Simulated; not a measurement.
Species: Mt. Configuration: [Rn] 5f14 6d(up 5, down 2) 7s2 (a chosen configuration; the ground configuration is not known). Method: scalar-relativistic Kohn-Sham, r2SCAN, spin-polarised, spherical densities, finite nucleus; meta-GGA in the generalised Kohn-Sham scheme; Fermi nuclear charge, rms radius 6.02 fm (estimated from 0.836 A^(1/3) + 0.57 fm); computed with a radial shooting solver on a logarithmic mesh with Libxc functionals.

Normalised radial functions P(r) = r R(r), r in bohr:

```
   r/bohr * 5f down, o 6d up, + 6d down (the largest magnitude, 1.15, reaches the edge; | marks zero, & curves that meet)
 0.001888                             &
 0.003027                             &
 0.004853                             &
  0.00778                             &
  0.01247                             &
  0.01984                             *&
   0.0318                             |*&
  0.05099                             | * &
  0.08174                             |   &  *
    0.131                            &|             *
   0.2101                       &     |              *
   0.3341                          *  | &
   0.5357  *                          |        &
   0.8588    *                   &    |
    1.377           &       *         |
    2.207              &            * |
    3.511                      +o     *
    5.628                           +o*
    9.023                             &
```

5f down: eigenvalue -50.580 eV, 1 radial node at r = 0.316 bohr, <r> = 0.773 bohr, 90 % of the charge inside 1.18 bohr. 6d up: eigenvalue -6.989 eV, 3 radial nodes at r = 0.123, 0.315, 0.752 bohr, <r> = 1.95 bohr, 90 % of the charge inside 3.00 bohr. 6d down: eigenvalue -4.836 eV, 3 radial nodes at r = 0.123, 0.315, 0.751 bohr, <r> = 2.02 bohr, 90 % of the charge inside 3.19 bohr.

Cost: the run behind this needed 0.41 s of wall time on one thread (processor not recorded).
